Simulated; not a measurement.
Question: Coulomb parameter of the 5d shell of the tantalum ion Ta+ in the model configuration [Xe] 4f14 5d2 6s1 6p1, as a second difference U = [E(n + 0.5) + E(n - 0.5) - 2 E(n)] / (0.5)^2 with all orbitals relaxed. "Bare": the charge of the atom changes with n. "Screened": the 6p shell takes up the change at fixed total charge, which measures U(5d,5d) + U(6p,6p) - 2 U(5d,6p). Method: scalar-relativistic Kohn-Sham, PBEsol, spin-unpolarised, spherical densities, point nucleus; computed with a radial shooting solver on a logarithmic mesh with Libxc functionals. Estimate both.

Answer: U(bare) = 9.395 eV, U(screened by 6p) = 1.650 eV, against the Slater integral F0(5d,5d) = 12.476 eV with frozen orbitals.

Timing: 5 timed runs behind this needed 0.18 to 0.19 s of wall time each (median 0.18 s), on one thread of Arm Neoverse V2. The hosts were shared, so the times are rough.
